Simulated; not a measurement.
`F[SiH2][Si](Cl)(Cl)Cl`. The species carries charge 0 and has multiplicity 1.

```xyz
8

F    -0.5140    0.5976   -2.1876
Si    0.5108    0.6053   -0.9598
Si   -0.4408   -0.5307    0.8502
Cl   -2.1684    0.3584    1.4682
Cl    0.9105   -0.4811    2.3831
Cl   -0.8388   -2.4761    0.3880
H     1.7578   -0.0833   -1.3714
H     0.7827    2.0099   -0.5706
```

What are the harmonic wavenumbers in cm⁻¹ at PBE0-D4/def2-TZVP (finite differences of forces, unscaled)? (An estimate is asked.)

The program gave: 41, 68, 98, 154, 174, 183, 242, 369, 498, 559, 595, 603, 725, 850, 896, 937, 2234, 2250.

Is this a minimum?

Yes, all 18 modes are real.

Give the ideal-gas thermochemistry at 298.15 K and 1 bar (rigid rotor, harmonic oscillator; point group Cs, symmetry number 1).

Zero-point energy 68.6 kJ/mol; H(298) − E = 94.5 kJ/mol; entropy 408.9 J/(mol·K), of which translation 173.9, rotation 126.6, vibration 108.4; G(298) − E = -27.5 kJ/mol. Modes under 100 cm⁻¹ are hindered rotations or soft bends, so the harmonic entropy is rough.

And at 400, 500, 600, 800 and 1000 K?


| T (K) | H − E (kJ/mol) | S (J/mol/K) | G − E (kJ/mol) |
| --- | --- | --- | --- |
| 400 | 107.8 | 447.3 | -71.1 |
| 500 | 122.1 | 479.1 | -117.5 |
| 600 | 137.1 | 506.4 | -166.8 |
| 800 | 168.7 | 551.8 | -272.8 |
| 1000 | 201.7 | 588.6 | -386.9 |

Wall times of runs on this molecule (8 atoms): PBE0-D4/def2-TZVP relaxation, 43 s; PBE0-D4/def2-TZVP vibrational analysis, 3.3 min. They ran on 4 threads of AMD EPYC 7B13. The hosts were shared, and the program was a development build.
